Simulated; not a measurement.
Results of a calculation; reference values are marked as such.
Isoelectronic series with 49 electrons, all held in the configuration [Kr] 4d10 4f3, which need not be the ground one along the series. Level of theory: non-relativistic Kohn-Sham, BLYP, spin-polarised, spherical densities, point nucleus; open shells are filled with parallel spins first (spin-orbit coupling, left out, can overturn this in heavy ions) (a radial shooting solver on a logarithmic mesh with Libxc functionals). Total energies (hartree) and screening constants sigma, defined by e = -(Z - sigma)^2 / (2 n^2) hartree (* marks an orbital that is empty in some or all of the ions):

| ion | E (hartree) | 4f down* | 4f up | 4d down | 4d up | 4p down |
|---|---|---|---|---|---|---|
| Cm47+ | -26977.2412 | 42.886 | 42.790 | 39.468 | 39.396 | 36.970 |
| Md52+ | -30189.4400 | 42.725 | 42.630 | 39.344 | 39.274 | 36.860 |
| Sg57+ | -33584.5684 | 42.586 | 42.492 | 39.237 | 39.168 | 36.764 |
| Rg62+ | -37162.6062 | 42.465 | 42.372 | 39.143 | 39.075 | 36.680 |
| Lv67+ | -40923.5378 | 42.358 | 42.266 | 39.060 | 38.993 | 36.605 |

Cost: 5 timed runs behind this took 0.21 to 0.23 s of wall time each (median 0.22 s), on one thread (processor not recorded).
